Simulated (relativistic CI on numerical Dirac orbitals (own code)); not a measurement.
Calculated at this level of theory: Dirac-Coulomb-Breit CI, orbitals from a KLI potential per configuration, QED by a radiative potential, unscaled Slater integrals (own radial code, finite nucleus).

The strongest absorption lines from the ground level of an ion, among the configurations computed and to levels below about 4420 eV (vacuum wavelength in Å, gf): 2.9735 (1.1), 2.9753 (0.68), 2.9771 (0.38), 7.2706 (1), 7.5022 (1), 17.591 (0.83), 17.675 (1.1), 17.676 (0.5).

Problem. Which ion is it?
A. Cm LXXIX
B. Cm LXXVII
C. Hs LXXXIX
D. No LXXXIII

Solution. B. Cm LXXVII has 20 electrons and the ground level 3s2.3p6.3d2 3F_2; the strongest line goes to 3s2.3p5.3d2.4s 3G°_3. The pattern of lines fixes the number of electrons, and along that sequence the line energies rise steadily with the charge (about as its square where n changes within one kind of shell, about linearly where n is kept but much faster in heavy ions where fine structure, which grows about as Z⁴, sets the gap, and irregularly where shells cross), which fixes Z. Configurations outside the model, such as inner-shell arrays, can give stronger lines. At this charge energies of transitions that change n are usually good to better than 1 %, and those within a shell (Δn = 0) to a few per cent.

LS names give the leading component of a level, which can be under half, so a name can repeat, a term be missing and a line seem to break the LS rules.

Timing: the calculation behind this took 1 s of wall time on one thread of Arm Neoverse V2. The host was shared with other jobs.
